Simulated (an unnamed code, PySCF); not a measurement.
Pair of molecules: H2 (SMILES [H][H]) (first 2 atoms) with C3H6O (SMILES CC(C)=O); geometry from B3LYP-D3(BJ)/def2-TZVP.
(charge 0, multiplicity 1):
```xyz
12

H     -0.34820    -0.23172    -0.37030
H     -0.25523    -0.43205     0.34241
C      0.47785    -0.27660     5.14180
C      0.28825     0.02247     3.67150
C      0.35029     1.47823     3.26713
O      0.09688    -0.85735     2.86396
H      1.46926     0.05266     5.46381
H     -0.24951     0.27831     5.73944
H      0.36991    -1.34316     5.32350
H      0.25221     1.57435     2.18874
H     -0.45184     2.03452     3.75927
H      1.29207     1.92417     3.59618
```

Counterpoise-corrected where a basis set is named; no monomer relaxation. Rows marked so take none.

Cores are frozen in the correlated methods. CBS: X⁻³ extrapolation of the correlation energy, Hartree–Fock from the larger set. Rows in 3-21G carry no dispersion term and start afresh at each structure.

The values were computed with the unnamed code (Gaussian orbitals); PySCF for 3-21G rows.

Task: Predict the interaction energy from HF/3-21G (no counterpoise).

Result: -1.7 kcal/mol

The unnamed code is a program for electronic structure.
